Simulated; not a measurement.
The numbers below are computed, except where a source is named.
At, 85 electrons, occupied as [Hg] 6p5.

Code: a radial shooting solver on a logarithmic mesh with Libxc functionals. Model: Dirac Kohn-Sham, BP86, spin-unpolarised, spherical densities, point nucleus; open shells are shared between the two j in proportion to 2j + 1.

Energy parts (eV):
| part | energy |
|---|---|
| total | -623960.59 |
| kinetic | 737020.13 |
| electron-nucleus | -1587968.20 |
| Hartree | 238367.84 |
| exchange-correlation | -11380.36 |

Orbitals (lengths in bohr, moments of r in powers of bohr; r(max) is where P^2 peaks):
| orbital | occ. | eigenvalue (eV) | r(max) | small-component weight |
|---|---|---|---|---|
| 1s1/2 | 2 | -95768.99 | 0.009288 | 1.06e-01 |
| 2s1/2 | 2 | -17344.43 | 0.05452 | 2.47e-02 |
| 2p1/2 | 2 | -16676.83 | 0.03964 | 2.48e-02 |
| 2p3/2 | 4 | -14075.17 | 0.04771 | 2.15e-02 |
| 3s1/2 | 2 | -4231.086 | 0.1535 | 8.35e-03 |
| 3p1/2 | 2 | -3929.297 | 0.1428 | 8.30e-03 |
| 3p3/2 | 4 | -3342.814 | 0.1590 | 7.36e-03 |
| 3d3/2 | 4 | -2852.723 | 0.1231 | 7.25e-03 |
| 3d5/2 | 6 | -2729.466 | 0.1275 | 7.00e-03 |
| 4s1/2 | 2 | -996.3594 | 0.3438 | 2.92e-03 |
| 4p1/2 | 2 | -864.0478 | 0.3408 | 2.82e-03 |
| 4p3/2 | 4 | -717.5922 | 0.3733 | 2.46e-03 |
| 4d3/2 | 4 | -503.5277 | 0.3632 | 2.26e-03 |
| 4d5/2 | 6 | -476.2332 | 0.3729 | 2.17e-03 |
| 4f5/2 | 6 | -197.3776 | 0.3254 | 1.81e-03 |
| 4f7/2 | 8 | -190.8836 | 0.3298 | 1.78e-03 |
| 5s1/2 | 2 | -185.8728 | 0.7368 | 8.36e-04 |
| 5p1/2 | 2 | -138.6409 | 0.7674 | 7.47e-04 |
| 5p3/2 | 4 | -108.7922 | 0.8419 | 6.30e-04 |
| 5d3/2 | 4 | -41.7930 | 0.9501 | 4.41e-04 |
| 5d5/2 | 6 | -37.8798 | 0.9781 | 4.15e-04 |
| 6s1/2 | 2 | -19.3803 | 1.715 | 1.50e-04 |
| 6p1/2 | 1.66667 | -8.9860 | 1.981 | 9.95e-05 |
| 6p3/2 | 3.33333 | -6.0156 | 2.259 | 7.25e-05 |

The highest occupied level is 6p3/2 at -6.016 eV. For comparison, the ionisation energy in NIST's Atomic Spectra Database is 9.318 eV (measured). In exact Kohn-Sham theory the highest level is minus the ionisation energy, but local and semilocal functionals leave it too shallow, through self-interaction and a potential that decays too fast; potentials with the right tail come closer. The density falls to 0.001 e/bohr^3 at r = 4.67 bohr. Summed over all electrons, <r^2> = 76.52 bohr^2, which gives a Langevin (diamagnetic) susceptibility term of -60.6 x 10^-6 cm^3/mol.

Beside tabulated values, note that spin-unpolarised runs miss the spin-polarisation part of the exchange energy of open shells.

Cost: the run behind this took 0.3 s (wall time) on one thread (processor not recorded).
